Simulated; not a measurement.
Reactions of CH4AlNO (`[NH2][Al]1[CH2][O]1`).

Gas-phase electronic energies from the program, PBE0-D4/def2-TZVP geometries. CCSD(T)/CBS is the MP2 limit (def2-TZVPP, def2-QZVPP) plus CCSD(T) − MP2 in def2-TZVPP, frozen cores. This one scheme is used for every species, atoms too. DFT in def2-TZVPP. B3LYP here is the variant with VWN-RPA as its local correlation; programs differ in this. Open shells (•) are unrestricted, without spin–orbit coupling. Spin–orbit coupling would lower the free atoms: a little for Al, C, O. def2 core potentials past Kr. For Te outer-core shells are correlated without core-valence functions, so the limit isn't a true one: a few kJ/mol of doubt a bond, and 10 to 20 or more in all where bonds break to atoms. Each species was taken in one conformer, which may not be the lowest. Close contacts that the SMILES don't draw, and that count in the energies: Cl···B 2.18 Å in `B[SiH](N)Cl`.

```json
{"reaction": "`[NH2][Al]1[CH2][O]1` + CH₃OH → `C[O][Al]1[CH2][O]1` + NH₃", "MP2/CBS(def2) (kJ/mol)": "-40", "B3LYP-D4 (kJ/mol)": "-41", "PBE0-D4 (kJ/mol)": "-36", "r2SCAN-D4 (kJ/mol)": "-40"}
{"reaction": "`[NH2][Al]1[CH2][O]1` + H₂Te → `[TeH][Al]1[CH2][O]1` + NH₃", "MP2/CBS(def2) (kJ/mol)": "-43", "B3LYP-D4 (kJ/mol)": "-30", "PBE0-D4 (kJ/mol)": "-42", "r2SCAN-D4 (kJ/mol)": "-36"}
{"reaction": "`[NH2][Al]1[CH2][O]1` + H–F → `[F][Al]1[CH2][O]1` + NH₃", "MP2/CBS(def2) (kJ/mol)": "-83", "B3LYP-D4 (kJ/mol)": "-86", "PBE0-D4 (kJ/mol)": "-80", "r2SCAN-D4 (kJ/mol)": "-86"}
{"reaction": "`[NH2][Al]1[CH2][O]1` + `B[SiH](Cl)BN` → `N[BH][Al]1[CH2][O]1` + `B[SiH](N)Cl`", "MP2/CBS(def2) (kJ/mol)": "37", "B3LYP-D4 (kJ/mol)": "36", "PBE0-D4 (kJ/mol)": "24", "r2SCAN-D4 (kJ/mol)": "28"}
{"reaction": "`[NH2][Al]1[CH2][O]1` + `C[NH][AlH][Cl]` → `[Cl][Al]1[CH2][O]1` + `C[NH][AlH][NH2]`", "MP2/CBS(def2) (kJ/mol)": "15", "B3LYP-D4 (kJ/mol)": "15", "PBE0-D4 (kJ/mol)": "15", "r2SCAN-D4 (kJ/mol)": "14"}
{"reaction": "`[NH2][Al]1[CH2][O]1` + `BN` → `N[BH][Al]1[CH2][O]1` + NH₃", "MP2/CBS(def2) (kJ/mol)": "104", "B3LYP-D4 (kJ/mol)": "95", "PBE0-D4 (kJ/mol)": "83", "r2SCAN-D4 (kJ/mol)": "92"}
{"reaction": "`[NH2][Al]1[CH2][O]1` + SiH₄ → `[SiH3][Al]1[CH2][O]1` + NH₃", "MP2/CBS(def2) (kJ/mol)": "74", "B3LYP-D4 (kJ/mol)": "66", "PBE0-D4 (kJ/mol)": "51", "r2SCAN-D4 (kJ/mol)": "61"}
{"reaction": "`[NH2][Al]1[CH2][O]1` → `C1[NH][AlH][O]1`", "MP2/CBS(def2) (kJ/mol)": "-59", "B3LYP-D4 (kJ/mol)": "-60", "PBE0-D4 (kJ/mol)": "-66", "r2SCAN-D4 (kJ/mol)": "-60"}
{"reaction": "`[NH2][Al]1[CH2][O]1` → `N=C[O][AlH2]`", "MP2/CBS(def2) (kJ/mol)": "2", "B3LYP-D4 (kJ/mol)": "-27", "PBE0-D4 (kJ/mol)": "-13", "r2SCAN-D4 (kJ/mol)": "-11"}
{"reaction": "`[NH2][Al]1[CH2][O]1` → Al• + C• + 4 H• + N• + O•", "MP2/CBS(def2) (kJ/mol)": "2937", "B3LYP-D4 (kJ/mol)": "2854", "PBE0-D4 (kJ/mol)": "2844", "r2SCAN-D4 (kJ/mol)": "2863"}
```

Problem. Give the CCSD(T)/CBS values in the same order. (An estimate is asked.)

Solution. Computed: -39, -38, -83, 39, 14, 95, 65, -61, -11, 2862 kJ/mol.

Largest T1 diagnostic: 0.018, for Al•.

Wall times of runs on species here (2 to 11 atoms): PBE0-D4/def2-TZVPP single point (19 runs), 0.15 to 6.5 s each on 2 to 4 threads; B3LYP-D4/def2-TZVPP single point (19 runs), 0.25 to 9.5 s each on 2 to 4 threads; CCSD(T)/def2-QZVPP single point (6 runs), 0.75 to 87 s each on 2 threads; MP2/def2-QZVPP single point (13 runs), 7.5 to 37 s each on 2 to 4 threads; CCSD(T)/def2-TZVPP single point (19 runs), 0.25 s to 12 min each on 2 to 4 threads; PBE0-D4/def2-TZVP vibrational analysis (18 runs), 1.2 s to 5.3 min each on 2 to 4 threads. They ran on various AMD EPYC, Arm Neoverse and Intel Xeon processors (where recorded). Some hosts were shared, so the times are rough. The program was a development build.
